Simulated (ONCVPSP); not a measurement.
## Building the ONCV potential for Lr (Z = 103) (PBE, scalar-relativistic).

- Element: Lr
- Generator: ONCVPSP 4.0.1
- Type: optimised norm-conserving Vanderbilt (ONCV)
- Functional: PBE
- Relativity: scalar-relativistic
- Frozen core: [Xe] 4f14 5d10
- Valence charge: 25
- Reference configuration: 5f14 6s2 6p6 6d1 7s1 7p1
- Partial waves: 6s+7s: rc 1.76 bohr, ncon 4, nbas 7, qcut 7.1 1/bohr, 2 projectors; 6p+7p: rc 2.18 bohr, ncon 5, nbas 8, qcut 4.2 1/bohr, 2 projectors; 6d: rc 3.12 bohr, ncon 3, nbas 8, qcut 4 1/bohr, 1 projector; 5f: rc 0.70 bohr, ncon 4, nbas 7, qcut 10.6 1/bohr, 1 projector
- Local potential: polynomial inside 0.46 bohr (lpopt 5, dvloc0 -1 Ha)
- Core correction: Teter function, fcfact 5.75, rcfact 1.55

Poles of the logarithmic derivatives, all-electron (AE) and pseudo (PS). s: poles at -2.1 (AE) and -2.1 (PS) Ha. p: poles at -0.8, 4.8 (AE) and -0.8, 4.8 (PS) Ha. d: poles at 0.2, 2.6 (AE) and 0.2, 1.2, 2.9 (PS) Ha. f: poles at no energy (AE) and no energy (PS) Ha. Test radii: s 1.78, p 2.21, d 3.17, f 0.71 bohr.

* Cutoffs needed: 410 Ha and 541 Ha (the cutoffs (Ha) at which the residual kinetic energy of the hardest occupied pseudo-wave falls to 1 and 0.1 mHa per electron)
* Ghost test: ghosts flagged at negative energy: s at -2571.8 eV, s at -700.8 eV, p at -1581.8 eV, p at -123.8 eV, d at -883.6 eV; GHOST(+) flagged for d at 31.4 eV; a true bound ghost makes a file unfit for plane-wave use
* Largest excitation error: +85 meV (all-electron minus pseudo) for 5f13 6s2 6p6 6d1 7s2 7p1, out of 4 test configurations
* rms error of d²Exc/dni dnj: 2.52 mHa without and 1.46 mHa with the model core

Cost: the ONCVPSP run behind this took 5.4 s of wall time on one thread (processor not recorded).
